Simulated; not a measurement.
Species: Rn IV. Configuration: [Xe] 4f13 5d8 6s2 6p6 (not the ground configuration).

All-electron calculation, scalar-relativistic Kohn-Sham, PBEsol, spin-polarised, spherical densities, point nucleus; open shells are filled with parallel spins first (spin-orbit coupling, left out, can overturn this in heavy ions). Program: a radial shooting solver on a logarithmic mesh with Libxc functionals.

Energy parts (hartree):
total: -23536.2540
kinetic: 27014.3181
electron-nucleus: -58889.6468
Hartree: 8749.3433
exchange-correlation: -410.2686

Orbitals (lengths in bohr, moments of r in powers of bohr):
| orbital | occ. | eigenvalue (hartree) | <r^2> |
|---|---|---|---|
| 1s up | 1 | -3626.871 | 0.0003149 |
| 1s down | 1 | -3626.871 | 0.0003149 |
| 2s up | 1 | -662.7098 | 0.004749 |
| 2s down | 1 | -662.6959 | 0.004749 |
| 2p up | 3 | -562.1733 | 0.004121 |
| 2p down | 3 | -562.1615 | 0.004120 |
| 3s up | 1 | -164.6773 | 0.03047 |
| 3s down | 1 | -164.6351 | 0.03046 |
| 3p up | 3 | -136.2647 | 0.03197 |
| 3p down | 3 | -136.2208 | 0.03196 |
| 3d up | 5 | -109.0973 | 0.02652 |
| 3d down | 5 | -109.0586 | 0.02651 |
| 4s up | 1 | -41.23321 | 0.1427 |
| 4s down | 1 | -41.16558 | 0.1427 |
| 4p up | 3 | -31.89555 | 0.1642 |
| 4p down | 3 | -31.83146 | 0.1642 |
| 4d up | 5 | -21.67680 | 0.1808 |
| 4d down | 5 | -21.61235 | 0.1809 |
| 4f up | 7 | -10.56866 | 0.1895 |
| 4f down | 6 | -10.49898 | 0.1896 |
| 5s up | 1 | -9.53875 | 0.6365 |
| 5s down | 1 | -9.46292 | 0.6361 |
| 5p up | 3 | -6.72069 | 0.8038 |
| 5p down | 3 | -6.64205 | 0.8048 |
| 5d up | 5 | -3.55684 | 1.155 |
| 5d down | 3 | -3.48253 | 1.165 |
| 6s up | 1 | -2.18062 | 3.055 |
| 6s down | 1 | -2.15434 | 3.099 |
| 6p up | 3 | -1.47706 | 4.386 |
| 6p down | 3 | -1.46354 | 4.446 |

The highest occupied level is 6p down at -39.825 eV. Spin moment in Bohr magnetons: 3. The density falls to 0.001 e/bohr^3 at r = 3.77 bohr. Summed over all electrons, <r^2> = 54.11 bohr^2, which gives a Langevin (diamagnetic) susceptibility term of -42.9 x 10^-6 cm^3/mol.

Time and hardware: the calculation behind this took 0.4 s on one thread (processor not recorded).
